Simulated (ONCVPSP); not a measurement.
**PBE ONCV dataset for P (Z = 15), scalar-relativistic all-electron reference.**

- Element: phosphorus
- Generator: ONCVPSP 4.0.1
- Type: optimised norm-conserving Vanderbilt (ONCV)
- Functional: PBE
- Relativity: scalar-relativistic
- Frozen core: [Ne]
- Valence charge: 5
- Reference configuration: 3s2 3p2.5 (charge +0.5)
- Partial waves: 3s: rc 1.40 bohr, ncon 4, nbas 8, qcut 5.1 1/bohr, 1 projector; 3p: rc 1.55 bohr, ncon 4, nbas 8, qcut 4.8 1/bohr, 2 projectors, debl 1.6 Ha; d scattering state at 0.28 Ha: rc 1.65 bohr, ncon 4, nbas 9, qcut 5.9 1/bohr, 2 projectors, debl 1.7 Ha
- Local potential: polynomial inside 1.35 bohr (lpopt 5, dvloc0 2 Ha)
- Core correction: Teter function, fcfact 2.75, rcfact 1

All-electron outer shells of the reference configuration (PBE, scalar-relativistic, ld1.x):

```csv
shell,level (eV),outermost node (bohr),outermost maximum (bohr)
2s,-179.00,0.14,0.42
2p,-129.51,–,0.36
3s,-18.43,0.65,1.56
3p,-9.67,0.64,1.79
```

Task: Does the generator finish with these settings?

Result: Yes, a potential is produced and its reference levels are reproduced.

Task: Estimate the cutoffs (Ha) at which the residual kinetic energy of the hardest occupied pseudo-wave falls to 1 and 0.1 mHa per electron.

Result: 10 Ha and 14 Ha. The cutoffs count occupied waves only; projector 2 of the p channel, the hardest unoccupied one, needs 37 Ha at the loose tolerance.

Task: Does the potential have ghost states?

Result: No bound ghost flagged; no localised positive-energy state flagged.

Task: Which valence shell sets the plane-wave cutoff?

Result: 3s: 10 Ha for 1 mHa per electron, against 5 Ha for 3p.

Task: Tests: 3s2 3p3; 3s2 3p2; 3s2 3p1; 3s1 3p0. Which has the largest error in its energy relative to the reference configuration, and how large is it?

Result: 3s1 3p0, with +215 meV (all-electron minus pseudo) on +106.85 eV.

Run time: the ONCVPSP run behind this took 3.7 s on one thread (processor not recorded).
